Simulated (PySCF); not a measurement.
Someone meant to run LC-WPBE/6-31G, TDA run with PySCF on C$_{3}$H$_{8}$N, doublet, at a GFN2-xTB geometry.

Here is a job for PySCF.
```python
from pyscf import gto, scf, dft, tdscf

mol = gto.Mole()
mol.atom = '''
    C    -0.62353845    1.28745272    0.14572848
    C    -0.01895542   -0.03717465    0.39342341
    C     1.43021444   -0.12030881   -0.07550985
    N    -0.79494498   -1.07368365   -0.32291365
    H    -0.42272115    1.79522761   -0.77993953
    H    -1.47099901    1.61285578    0.71974945
    H    -0.07895861   -0.29950011    1.45596588
    H     2.04974001    0.55918584    0.50313105
    H     1.50212398    0.15140109   -1.12652452
    H     1.79860892   -1.13472064    0.04825150
    H    -0.77592825   -0.88702140   -1.32112560
    H    -1.76357450   -1.06145809   -0.02096494
'''
mol.basis = 'sto-3g'
mol.spin = 1
mol.verbose = 4
mol.build()

mf = dft.UKS(mol)
mf.xc = 'lc_wpbe'
mf.kernel()
td = mf.TDA()
td.nstates = 5
td.kernel()
td.analyze()
```

It wrote (shortened):

```
PySCF version 2.14.0

[INPUT] verbose = 4
[INPUT] num. atoms = 12
[INPUT] num. electrons = 33
[INPUT] charge = 0
[INPUT] spin (= nelec alpha-beta = 2S) = 1
[INPUT] symmetry False subgroup None
[INPUT] Mole.unit = angstrom
[INPUT] Symbol           X                Y                Z      unit          X                Y                Z       unit  Magmom
[...]
nuclear repulsion = 128.094416123881
number of shells = 20
number of NR pGTOs = 84
number of NR cGTOs = 28
basis = sto-3g
ecp = {}

******** <class 'pyscf.dft.uks.UKS'> ********
method = UKS
initial guess = minao
damping factor = 0
level_shift factor = 0
DIIS = <class 'pyscf.scf.diis.CDIIS'>
diis_start_cycle = 1
diis_space = 8
diis_damp = 0
SCF conv_tol = 1e-09
SCF conv_tol_grad = None
SCF max_cycles = 50
direct_scf = True
direct_scf_tol = 1e-13
number electrons alpha = 17  beta = 16
XC library pyscf.dft.libxc version 7.1.2
    S. Lehtola, C. Steigemann, M. J. T. Oliveira, and M. A. L. Marques,  SoftwareX 7, 1–5 (2018)
XC functionals = lc_wpbe
    O. A. Vydrov and G. E. Scuseria,  J. Chem. Phys. 125, 234109 (2006)
radial grids:
    Treutler-Ahlrichs [JCP 102, 346 (1995); DOI:10.1063/1.469408] (M4) radial grids

becke partition: Becke, JCP 88, 2547 (1988); DOI:10.1063/1.454033
pruning grids: <function nwchem_prune>
grids dens level: 3
symmetrized grids: False
atomic radii adjust function: <function treutler_atomic_radii_adjust>
small_rho_cutoff = 0
Set gradient conv threshold to 3.16228e-05
tot grids = 134720
init E= -171.969854775168

cycle= 1 E= -171.523962820571  delta_E= 0.446  |g|= 0.205  |ddm|= 2.92
cycle= 2 E= -171.551280550888  delta_E= -0.0273  |g|= 0.0905  |ddm|= 0.384
cycle= 3 E= -171.556738303183  delta_E= -0.00546  |g|= 0.0211  |ddm|= 0.127
cycle= 4 E= -171.557394646851  delta_E= -0.000656  |g|= 0.00644  |ddm|= 0.0529
cycle= 5 E= -171.557495860193  delta_E= -0.000101  |g|= 0.00283  |ddm|= 0.0217
cycle= 6 E= -171.557518903529  delta_E= -2.3e-05  |g|= 0.000679  |ddm|= 0.0138
cycle= 7 E= -171.557520368307  delta_E= -1.46e-06  |g|= 0.000225  |ddm|= 0.00341
cycle= 8 E= -171.557520495253  delta_E= -1.27e-07  |g|= 7.78e-05  |ddm|= 0.000985
cycle= 9 E= -171.557520516515  delta_E= -2.13e-08  |g|= 2.11e-05  |ddm|= 0.000266
cycle= 10 E= -171.557520517548  delta_E= -1.03e-09  |g|= 4.85e-06  |ddm|= 8.43e-05
cycle= 11 E= -171.557520517599  delta_E= -5.11e-11  |g|= 1.51e-06  |ddm|= 1.83e-05
Extra cycle  E= -171.557520517602  delta_E= -2.33e-12  |g|= 7.19e-07  |ddm|= 3.16e-06
[...]
converged SCF energy = -171.557520517602  <S^2> = 0.75520033  2S+1 = 2.0051936
[...]

Excitation energies (eV)
[ 5.50038384  8.53067692  9.2647758  10.66962518 10.74476962]

** Excitation energies and oscillator strengths **
Excited State   1:      5.50038 eV    225.41 nm  f=0.0437
      14b ->   17b      0.13982
      16b ->   17b     -0.96992
Excited State   2:      8.53068 eV    145.34 nm  f=0.0014
       9b ->   17b      0.11692
      10b ->   17b      0.14301
      11b ->   17b      0.14949
      12b ->   17b      0.48705
      14b ->   17b      0.17288
      15b ->   17b      0.81751
Excited State   3:      9.26478 eV    133.82 nm  f=0.0138
       8b ->   17b     -0.10114
      10b ->   17b     -0.34913
      12b ->   17b      0.32612
      14b ->   17b     -0.82264
      16b ->   17b     -0.15614
      16b ->   18b     -0.12037
Excited State   4:     10.66963 eV    116.20 nm  f=0.0213
      17a ->   18a     -0.24480
      10b ->   17b     -0.20388
      11b ->   17b      0.10351
      12b ->   17b     -0.22783
      13b ->   17b      0.87483
      15b ->   17b      0.16757
Excited State   5:     10.74477 eV    115.39 nm  f=0.0035
       9b ->   17b     -0.20356
      11b ->   17b     -0.30211
      12b ->   17b     -0.67717
      13b ->   17b     -0.25069
      14b ->   17b     -0.14781
      15b ->   17b      0.53932

** Transition electric dipole moments (AU) **
state          X           Y           Z        Dip. S.      Osc.
  1         0.1660      0.5137      0.1803      0.3240      0.0437
  2         0.0681     -0.0044     -0.0449      0.0067      0.0014
  3        -0.0151      0.2412      0.0467      0.0606      0.0138
  4        -0.0007     -0.2761     -0.0714      0.0813      0.0213
  5         0.0763      0.0815     -0.0302      0.0134      0.0035

** Transition velocity dipole moments (imaginary part, AU) **
state          X           Y           Z        Dip. S.      Osc.
  1         0.0189      0.0497      0.0165      0.0031      0.0102
  2         0.0047     -0.0052      0.0057      0.0001      0.0002
  3        -0.0038      0.0345      0.0067      0.0012      0.0024
  4        -0.0097     -0.0426     -0.0226      0.0024      0.0041
  5         0.0199      0.0073     -0.0044      0.0005      0.0008

** Transition magnetic dipole moments (imaginary part, AU) **
state          X           Y           Z
  1         0.2163      0.0029     -0.2230
  2        -0.3858      0.5866     -0.2206
  3        -0.4006     -0.0449      0.6066
  4         0.0164     -0.1218      0.0135
  5         0.2797     -0.3553      0.0365
```

Problem. Find the mistake and give the fix.

Solution. A minimal basis was used for excited states. The run ends without an error and gives excitation energies of 5.50, 8.53, 9.26, 10.67, 10.74 eV, where the correct input gives 4.82, 6.81, 7.14, 7.63, 8.15 eV. Mend: 6-31G.
```diff
 '''
-mol.basis = 'sto-3g'
+mol.basis = '6-31g'
 mol.spin = 1
```
